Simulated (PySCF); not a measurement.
All of these have the formula C4H10OSi2. Method: PySCF 2.14.0, density-fitted response routines, TDDFT CAM-B3LYP/def2-SVPD, vertical, gas phase, core orbitals frozen in the response. Geometries: GFN2-xTB; one conformer of each isolated species. Triplets are in the Tamm–Dancoff approximation.

A. `O[SiH2][Si@H]1C=CCC1`
B. `C1CC12C[SiH2]O[SiH2]2`
C. `OCCC1=C[SiH2][SiH2]1`
D. `C=C[C@@H]1C[Si@@H](O)[SiH2]1`

Lowest singlet levels (six at most, fewer where fewer were computed) with oscillator strengths:

1. 5.94 eV (f 0.001); 6.21 eV (f 0.001); 6.36 eV (f 0.029); 6.80 eV (f 0.000); 6.85 eV (f 0.022); 6.95 eV (f 0.051); T1 4.35 eV
2. 5.28 eV (f 0.016); 5.61 eV (f 0.008); 6.17 eV (f 0.111); 6.45 eV (f 0.041); 6.51 eV (f 0.135); 6.67 eV (f 0.017); T1 4.22 eV
3. 5.80 eV (f 0.011); 6.35 eV (f 0.026); 6.52 eV (f 0.041); 6.66 eV (f 0.125); 6.87 eV (f 0.010); 6.99 eV (f 0.003); T1 4.29 eV
4. 6.98 eV (f 0.006); 7.21 eV (f 0.013); 7.31 eV (f 0.009); 7.57 eV (f 0.007); 7.63 eV (f 0.023); 7.81 eV (f 0.018); T1 6.72 eV

Question: Match each spectrum to its molecule.

Answer: 1 = C, 2 = D, 3 = A, 4 = B.
- A: S1 at 5.80 eV, HOMO→LUMO (69%), HOMO-1→LUMO (23%); Löwdin shares by element: HOMO carbon 49% or more, silicon 21% (atoms not listed hold the other 31%); LUMO silicon 49%, oxygen 15%, hydrogen 7% or more (atoms not listed hold the other 29%); HOMO -8.49 and LUMO 0.36 eV.
- B: S1 at 6.98 eV, HOMO→LUMO (82%); Löwdin shares by element: HOMO carbon 64% (atoms not listed hold the other 36%); LUMO silicon 42%, oxygen 11%, hydrogen 8% or more (atoms not listed hold the other 40%); HOMO -9.16 and LUMO 0.94 eV.
- C: S1 at 5.94 eV, HOMO-2→LUMO (57%), HOMO-1→LUMO (26%); Löwdin shares by element: HOMO carbon 48% or more, oxygen 20% (atoms not listed hold the other 32%); LUMO carbon 53% or more, silicon 16% (atoms not listed hold the other 31%); HOMO -9.07 and LUMO 0.42 eV.
- D: S1 at 5.28 eV, HOMO→LUMO (79%); Löwdin shares by element: HOMO carbon 62% or more, silicon 14% or more (atoms not listed hold the other 23%); LUMO silicon 47%, oxygen 12%, carbon 7% or more (atoms not listed hold the other 34%); HOMO -8.04 and LUMO 0.22 eV.
A and C have S1 within 0.14 eV of each other; their strongest listed levels stand at 6.66 eV (f 0.125) and 6.95 eV (f 0.051).

Run times: 4 timed runs behind this (TDDFT CAM-B3LYP/def2-SVPD; inputs of 17 atoms) took 67 s to 2.1 min of wall time each, on one thread of various Arm Neoverse and Intel Xeon processors. The hosts were shared with other jobs, which can slow a run.
